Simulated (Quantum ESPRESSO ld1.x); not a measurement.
Fm II, 99 electrons, occupied as [Rn] 5f12 6d1 (not the ground configuration).

Method: scalar-relativistic Kohn-Sham, LDA (Slater exchange, Perdew-Wang correlation), spin-polarised, spherical densities, point nucleus; open shells are filled with parallel spins first; computed with ld1.x of Quantum ESPRESSO 7.5.

Energy parts (Ry):
total: -69433.020
kinetic: 85303.948
electron-nucleus: -179157.664
Hartree: 25489.273
exchange-correlation: -1068.578

Orbitals (lengths in bohr, moments of r in powers of bohr):
orbital,occ.,eigenvalue (Ry),<r^2>,<r^4>,<r>
1s down,1,-10502.6429,0.0002040,1.230e-07,0.01197
1s up,1,-10502.6428,0.0002040,1.230e-07,0.01197
2s up,1,-2029.7215,0.003016,0.00001613,0.05023
2s down,1,-2029.7196,0.003016,0.00001613,0.05023
2p up,3,-1627.6326,0.002846,0.00001626,0.04812
2p down,3,-1627.6308,0.002846,0.00001626,0.04812
3s up,1,-525.9190,0.01939,0.0005684,0.1300
3s down,1,-525.8989,0.01939,0.0005683,0.1300
3p up,3,-416.5803,0.02163,0.0007318,0.1364
3p down,3,-416.5591,0.02163,0.0007317,0.1364
3d up,5,-334.5829,0.01815,0.0005722,0.1247
3d down,5,-334.5653,0.01815,0.0005722,0.1247
4s up,1,-140.4437,0.08794,0.01103,0.2792
4s down,1,-140.4285,0.08794,0.01103,0.2792
4p up,3,-104.9090,0.1056,0.01615,0.3050
4p down,3,-104.8948,0.1055,0.01615,0.3050
4d up,5,-73.6961,0.1141,0.01982,0.3151
4d down,5,-73.6805,0.1141,0.01981,0.3151
4f up,7,-42.1054,0.1078,0.02011,0.3048
4f down,7,-42.0840,0.1078,0.02009,0.3047
5s up,1,-32.6232,0.3578,0.1787,0.5657
5s down,1,-32.5614,0.3575,0.1783,0.5654
5p up,3,-21.2049,0.4644,0.3067,0.6432
5p down,3,-21.1295,0.4639,0.3061,0.6428
5d up,5,-10.5099,0.6277,0.5929,0.7434
5d down,5,-10.4251,0.6272,0.5923,0.7430
6s up,1,-4.9103,1.747,4.433,1.250
6s down,1,-4.8306,1.752,4.460,1.251
6p up,3,-2.3187,2.931,13.27,1.609
6p down,3,-2.2501,2.943,13.39,1.613
5f up,7,-0.8539,1.570,6.042,1.119
5f down,5,-0.7693,1.593,6.354,1.126
6d up,1,-0.4609,11.21,238.9,3.063
6d down,0,-0.4074,12.03,285.8,3.157

The highest occupied level is 6d up at -6.271 eV. Spin moment in Bohr magnetons: 3. Summed over all electrons, <r^2> = 64.89 bohr^2, which gives a Langevin (diamagnetic) susceptibility term of -51.4 x 10^-6 cm^3/mol.

Run time: the run behind this took 1.1 s on one thread (processor not recorded).
